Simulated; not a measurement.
Species: HBO, SMILES `B=O` (charge 0, multiplicity 1).

Question: Give a relaxed geometry from B3LYP-D3(BJ)/def2-TZVP.

Answer: The relaxation ends at a linear H–B=O structure.
Z-matrix (Å, degrees):
```
B
O 1 1.1990
H 1 1.1680 2 180.00
```
